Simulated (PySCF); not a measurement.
A mixed set of molecules. Theory: TDDFT CAM-B3LYP/def2-SVPD, vertical, gas phase, core orbitals frozen in the response in PySCF 2.14.0, density-fitted response routines. Geometries: GFN2-xTB; one conformer of each isolated species. Triplets are in the Tamm–Dancoff approximation. 'Strongest' means the level of largest summed f among the lowest 8 singlets; it needn't be the same kind of state in each. Ions are computed without counter-ions or solvent.

Question: Rank by computed lowest singlet excitation energy, lowest first.
A. `CCS(=O)(=O)OC`
B. `C#CC1=CC[SiH2][C@@H]1F`
C. `O=C=C1CC(=O)[SiH2]O1`
D. `O=c1cc(O[SiH3])c1=O`
E. `C(C1=C[Si@H](F)C=C1)=C`
F. `C(=C(\C(Cl)=O)C)/CC`
G. `COC[NH2+]C`
H. `C1(CC)(CC1)C(=O)Cl`

Answer: C (2.50 eV), D (3.44 eV), E (3.87 eV), F (4.64 eV), H (5.19 eV), B (5.55 eV), G (7.29 eV), A (8.50 eV).

```
                SMILES  S1 (eV)  f (S1)  first f ≥ 0.01 (nm)  strongest (eV)  T1 (eV)    S1 mainly
  O=C=C1CC(=O)[SiH2]O1     2.50   0.000                  227            6.30     2.07  H→L+1 (95%)
   O=c1cc(O[SiH3])c1=O     3.44   0.000                  218            6.34     3.01    H→L (89%)
  C=CC1=C[Si@H](F)C=C1     3.87   0.055                  321            5.99     2.25    H→L (93%)
     CC/C=C(\C)C(=O)Cl     4.64   0.000                  225            5.51     3.44  H-1→L (90%)
      CCC1(C(=O)Cl)CC1     5.19   0.000                  177            6.99     4.71    H→L (92%)
C#CC1=CC[SiH2][C@@H]1F     5.55   0.000                  220            5.63     3.54  H-1→L (85%)
            C[NH2+]COC     7.29   0.001                  153            8.79     7.20    H→L (91%)
         CCS(=O)(=O)OC     8.50   0.018                  146            9.36     8.11    H→L (73%)
```

H and L stand for HOMO and LUMO.

- `O=C=C1CC(=O)[SiH2]O1`: Löwdin shares by element: HOMO carbon 50% or more, oxygen 39% or more; LUMO carbon 46% or more, oxygen 29% or more, silicon 11%.
- `O=c1cc(O[SiH3])c1=O`: Löwdin shares by element: HOMO oxygen 57% or more, carbon 22% or more (atoms not listed hold the other 20%); LUMO carbon 64% or more, oxygen 22% or more.
- `C=CC1=C[Si@H](F)C=C1`: Löwdin shares by element: HOMO carbon 71% or more (atoms not listed hold the other 29%); LUMO carbon 61% or more (atoms not listed hold the other 39%).
- `CC/C=C(\C)C(=O)Cl`: Löwdin shares by element: HOMO carbon 71% or more (atoms not listed hold the other 29%); LUMO carbon 59% or more, oxygen 21% (atoms not listed hold the other 20%).
- `CCC1(C(=O)Cl)CC1`: Löwdin shares by element: HOMO oxygen 48%, chlorine 26%, carbon 12% or more; LUMO carbon 44% or more, oxygen 31%, chlorine 10% (atoms not listed hold the other 15%).
- `C#CC1=CC[SiH2][C@@H]1F`: Löwdin shares by element: HOMO carbon 83% or more (atoms not listed hold the other 17%); LUMO carbon 74% or more (atoms not listed hold the other 26%).
- `C[NH2+]COC`: Löwdin shares by element: HOMO oxygen 59%, carbon 21% or more, hydrogen 6% or more; LUMO hydrogen 32% or more, carbon 16% or more, nitrogen 15% (atoms not listed hold the other 37%).
- `CCS(=O)(=O)OC`: Löwdin shares by element: HOMO oxygen 62% or more, sulfur 10%, carbon 10% or more (atoms not listed hold the other 18%); LUMO carbon 23% or more, sulfur 19%, hydrogen 11% or more (atoms not listed hold the other 48%).

Cost: 8 timed runs behind this (TDDFT CAM-B3LYP/def2-SVPD; inputs of 12 to 17 atoms) needed 25 s to 2.1 min of wall time each (median 84 s), on one thread of various Arm Neoverse and Intel Xeon processors (where recorded). Some hosts were shared with other jobs.
